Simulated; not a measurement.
CH8BFSi2, SMILES `FB([SiH3])C[SiH3]`. The species carries charge 0 and has multiplicity 1.

| atom | x (Å) | y (Å) | z (Å) |
| --- | --- | --- | --- |
| F1 | 1.110 | -0.937 | 1.721 |
| B2 | 0.151 | -0.379 | 0.979 |
| Si3 | -0.483 | 1.480 | 1.540 |
| C4 | -0.355 | -1.145 | -0.263 |
| Si5 | 0.591 | -0.555 | -1.790 |
| H6 | -1.068 | 1.427 | 2.910 |
| H7 | -1.521 | 2.006 | 0.611 |
| H8 | 0.655 | 2.441 | 1.566 |
| H9 | -1.406 | -0.929 | -0.481 |
| H10 | -0.202 | -2.226 | -0.187 |
| H11 | 2.037 | -0.870 | -1.656 |
| H12 | 0.055 | -1.228 | -3.001 |
| H13 | 0.437 | 0.915 | -1.949 |

(1) List the harmonic frequencies (cm⁻¹, unscaled) at PBE0-D4/def2-TZVP. (An estimate is asked.)

(2) Is this a minimum?

(3) Give the ideal-gas thermochemistry at 298.15 K and 1 bar (rigid rotor, harmonic oscillator; point group C1, symmetry number 1).

(4) And at 400, 500, 600, 800 and 1000 K?

(5) Rotational constants (cm⁻¹)?

## Answers

(1) The calculation gave: 32, 62, 95, 113, 198, 323, 359, 500, 530, 560, 586, 654, 723, 823, 875, 926, 934, 941, 949, 951, 979, 1028, 1139, 1298, 1413, 2207, 2212, 2217, 2225, 2231, 2237, 3055, 3123.

(2) Yes, all 33 modes are real.

(3) Zero-point energy 218.3 kJ/mol; H(298) − E = 243.8 kJ/mol; entropy 391.3 J/(mol·K), of which translation 167.0, rotation 117.4, vibration 106.9; G(298) − E = 127.1 kJ/mol. Modes under 100 cm⁻¹ are hindered rotations or soft bends, so the harmonic entropy is rough.

(4) 
| T (K) | H − E (kJ/mol) | S (J/mol/K) | G − E (kJ/mol) |
| --- | --- | --- | --- |
| 400 | 258.9 | 434.5 | 85.0 |
| 500 | 276.2 | 473.1 | 39.6 |
| 600 | 295.5 | 508.3 | -9.5 |
| 800 | 338.8 | 570.4 | -117.5 |
| 1000 | 386.6 | 623.7 | -237.1 |

(5) 0.1326, 0.05376, 0.04332.

Wall times of runs on this molecule (13 atoms): PBE0-D4/def2-TZVP relaxation, 49 s; PBE0-D4/def2-TZVP vibrational analysis, 3.5 min. They ran on 4 threads of Arm Neoverse V1. The hosts were shared, and the program was a development build.
